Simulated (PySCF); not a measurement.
Job file and geometry (Å, from GFN2-xTB) of an NMR shielding run on `InChI=1S/C2H6GeO4Si/c3-1(4)6-2(5)7-8/h3,8H3`, GIAO PBE0/pcSseg-1 NMR shielding, non-relativistic, gas phase (PySCF); density fitting, a coarse starting grid and PySCF grid level 2 are the driver's defaults:

```
$ OMP_NUM_THREADS=1 python probes_run.py task.json out

{"job": {"kind": "nmr", "xc": "PBE0", "basis": "pcSseg-1"}, "charge": 0, "multiplicity": 1}
O     -1.497455    -1.525451     1.191564
C     -1.573549    -0.587425     0.469107
Ge    -3.165912     0.468032    -0.044689
O     -0.518240     0.020229    -0.161458
C      0.766417    -0.453599    -0.102195
O      1.087357    -1.530411     0.283376
O      1.567573     0.466533    -0.561476
Si     3.225641     0.237671    -0.618154
H     -2.956677     1.883191     0.376835
H     -3.310012     0.449906    -1.528843
H     -4.388893    -0.088741     0.600096
H      3.704665     0.061967     0.747144
H      3.552698     1.519074    -1.223633
H      3.505708    -0.921449    -1.454818
```

Question: What does the program print?

Answer: 
```
coarse grid: 59744 points
cycle   1  E = -2745.8562383176  dE =  8.905e-01  |g| = 1.508e+00  |ddm| = 3.594e+00
cycle   2  E = -2744.9921141303  dE =  8.641e-01  |g| = 2.609e+00  |ddm| = 2.225e+00
cycle   3  E = -2746.1173683891  dE = -1.125e+00  |g| = 6.116e-01  |ddm| = 1.772e+00
cycle   4  E = -2746.1806902438  dE = -6.332e-02  |g| = 1.421e-01  |ddm| = 4.123e-01
cycle   5  E = -2746.1838252799  dE = -3.135e-03  |g| = 3.913e-02  |ddm| = 8.217e-02
cycle   6  E = -2746.1840161900  dE = -1.909e-04  |g| = 1.116e-02  |ddm| = 2.126e-02
cycle   7  E = -2746.1840334656  dE = -1.728e-05  |g| = 4.493e-03  |ddm| = 8.095e-03
cycle   8  E = -2746.1840367589  dE = -3.293e-06  |g| = 1.132e-03  |ddm| = 2.865e-03
final grid: 124448 points
cycle   9  E = -2746.1840961097  dE =  4.398e-07  |g| = 2.033e-03  |ddm| = 2.214e-03
cycle  10  E = -2746.1840940488  dE =  2.061e-06  |g| = 3.991e-03  |ddm| = 3.299e-03
cycle  11  E = -2746.1840967940  dE = -2.745e-06  |g| = 3.262e-04  |ddm| = 2.254e-03
cycle  12  E = -2746.1840968094  dE = -1.539e-08  |g| = 6.182e-05  |ddm| = 1.993e-04
cycle  13  E = -2746.1840968100  dE = -6.185e-10  |g| = 1.541e-05  |ddm| = 4.122e-05
converged SCF energy = -2746.1840968100

GIAO shielding tensors (ppm)
atom      isotropic    diamagn.    paramagn.     s11        s22        s33       span
  0 O     -225.147     402.054    -627.201   -654.060   -284.984    263.602    917.662
  1 C        9.739     249.073    -239.333   -112.446     58.912     82.752    195.197
  2 Ge    1600.158    2753.380   -1153.222   1506.378   1612.324   1681.772    175.394
  3 O       30.937     407.379    -376.442   -175.178    115.538    152.450    327.629
  4 C       34.939     248.604    -213.665    -64.353     56.669    112.500    176.853
  5 O      -16.646     401.210    -417.856   -194.976   -116.330    261.367    456.343
  6 O      185.379     399.702    -214.323     73.230    210.120    272.786    199.557
  7 Si     381.195     879.672    -498.477    346.403    357.805    439.377     92.975
  8 H       27.723      28.152      -0.429     21.133     23.525     38.510     17.377
  9 H       27.722      27.968      -0.246     21.221     23.439     38.507     17.286
 10 H       28.006      27.041       0.965     21.285     22.859     39.873     18.588
 11 H       26.691      28.870      -2.179     23.303     25.280     31.490      8.187
 12 H       27.017      29.050      -2.033     23.338     25.825     31.887      8.549
 13 H       26.655      28.570      -1.915     23.396     25.210     31.360      7.964
```

Relativistic effects, spin–orbit coupling among them, are left out; they matter for Ge and for the light atoms bonded to it.

Size and cost of the density-fitted run: 197 basis functions, 64 s wall time on 1 thread of an Arm Neoverse N1, shared host; peak memory 0.82 GiB.
